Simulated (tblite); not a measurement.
Compound: C₅H₅N₂O₂ (doublet state).
Numbering: `[CH3:1][C:2]1=[CH:3][N:4]=[C:5]([O:6][CH:7]=[O:8])[N:9]1` (hydrogens: H10, H11, H12 on C1; H13 on C3; H14 on C7)

Cartesian coordinates in Å at the GFN2-xTB level; atoms count from 1:
```
atom  x, y, z in Å
C1    -2.2620    0.6952   -0.3637
C2    -1.0079   -0.0604   -0.2444
C3    -0.8064   -1.4952   -0.3801
N4     0.4583   -1.7696   -0.1907
C5     1.0165   -0.5454    0.0648
O6     2.3221   -0.4826    0.3045
C7     2.9371    0.6487    0.7176
O8     2.4415    1.6951    0.9735
N9     0.1673    0.4875    0.0330
H10   -2.0503    1.7168   -0.6692
H11   -2.9399    0.2110   -1.0636
H12   -2.7551    0.7365    0.6105
H13   -1.5334   -2.2501   -0.6037
H14    4.0114    0.4121    0.7894
```

Method: GFN2-xTB as coded in tblite; computed harmonic values from a numerical Hessian at the method's own geometry, unscaled. Errors from tens to a few hundred cm⁻¹ against measured bands are possible. One conformer, not necessarily the lowest. Open shells enter through the occupations alone, without spin polarisation, and single modes of such species can be off by tens of per cent.

Harmonic wavenumbers (cm⁻¹): 26.6, 37.5, 124.3, 147.9, 225.3, 277.2, 315.6, 399.8, 570.5, 585.8, 662.2, 691.0, 782.1, 796.7, 923.0, 950.7, 974.9, 984.3, 1015.5, 1067.3, 1119.4, 1186.9, 1327.7, 1340.1, 1373.3, 1389.6, 1430.4, 1438.0, 1477.9, 1534.7, 1796.0, 2842.8, 2966.9, 3028.7, 3049.7, 3169.5.

A = 3629, B = 1230, C = 926.3 MHz; mass 125.035 u (most abundant isotopes); point group C1, symmetry number 1; spin multiplicity 2.

What is the zero-point energy?

½Σν̃ = 21015 cm⁻¹ = 251.40 kJ/mol.

What is S at 350 K and 1 bar for an ideal gas of classical rigid rotors and harmonic oscillators?

Translation 172.41, rotation 122.26, vibration 125.26, spin (R ln 2) 5.76: S = 425.7 J/(mol K).

And Cp and H(350 K) − H(0)?

Cp = 147.53 J/(mol K), of which vibrations give 114.27 (their classical limit is 36 R = 299.3); H(350 K) − H(0) = 32.51 kJ/mol without the zero-point energy, 20.87 from vibrations.

How do the functions run with temperature in this model?

```json
{"T (K)": "100", "S (J/(mol K))": "299.6", "Cp (J/(mol K))": "71.2", "H − H(0) (kJ/mol)": "5.41", "G − H(0) (kJ/mol)": "-24.55", "ln q(vib)": "2.40"}
{"T (K)": "200", "S (J/(mol K))": "357.7", "Cp (J/(mol K))": "100.1", "H − H(0) (kJ/mol)": "13.96", "G − H(0) (kJ/mol)": "-57.58", "ln q(vib)": "4.73"}
{"T (K)": "300", "S (J/(mol K))": "404.2", "Cp (J/(mol K))": "131.7", "H − H(0) (kJ/mol)": "25.53", "G − H(0) (kJ/mol)": "-95.73", "ln q(vib)": "6.86"}
{"T (K)": "500", "S (J/(mol K))": "485.6", "Cp (J/(mol K))": "189.0", "H − H(0) (kJ/mol)": "57.89", "G − H(0) (kJ/mol)": "-184.91", "ln q(vib)": "10.92"}
{"T (K)": "800", "S (J/(mol K))": "587.3", "Cp (J/(mol K))": "242.3", "H − H(0) (kJ/mol)": "123.42", "G − H(0) (kJ/mol)": "-346.40", "ln q(vib)": "16.64"}
{"T (K)": "1000", "S (J/(mol K))": "643.8", "Cp (J/(mol K))": "263.9", "H − H(0) (kJ/mol)": "174.17", "G − H(0) (kJ/mol)": "-469.64", "ln q(vib)": "20.15"}
```

q(vib) and H(0) count from the zero-point level.

What must be added to the electronic energy to get the Gibbs energy at 350 K and 1 bar?

ZPE + [H(350 K) − H(0)] − T·S = 251.40 + 32.51 − 148.99 = 134.92 kJ/mol.

Hindered rotation and anharmonicity are outside this model. Other conformers, if any are populated, would add a mixing term that is left out. The structure is chiral; the term R ln 2 for an equal mix with its mirror image is left out.

The run took 0.39 s on one thread of an Arm Neoverse V1, no GPU, on a shared host. This covers the Hessian and the dipole derivatives.
